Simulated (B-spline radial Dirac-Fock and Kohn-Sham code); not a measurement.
## Scattering functions of No⁸⁸⁺

System: the No⁸⁸⁺ ion, configuration [Ne] 3s2 3p2.

These are calculated numbers from a radial finite-basis atomic code; the model is Dirac-Fock orbitals of the configuration average with a finite nucleus. f₀ is the Fourier transform of the spherical electron density, S the Waller-Hartree incoherent function, and s = sin θ/λ.

```csv
s (Å⁻¹),f₀,S
0,14.000,0.000
0.09,13.995,0.007
0.11,13.992,0.010
0.12,13.991,0.012
0.14,13.987,0.017
0.17,13.981,0.025
0.19,13.977,0.031
0.23,13.966,0.045
0.26,13.957,0.058
0.31,13.939,0.082
0.36,13.917,0.111
0.41,13.893,0.143
0.48,13.854,0.195
0.56,13.802,0.264
0.65,13.734,0.353
0.76,13.639,0.477
0.88,13.520,0.630
1.02,13.362,0.829
1.19,13.146,1.098
1.38,12.876,1.426
1.61,12.514,1.851
1.87,12.070,2.351
2.18,11.507,2.951
```

f₀ starts at the number of electrons, 14. The sum of ⟨r²⟩ over the electrons is 0.08707 bohr².
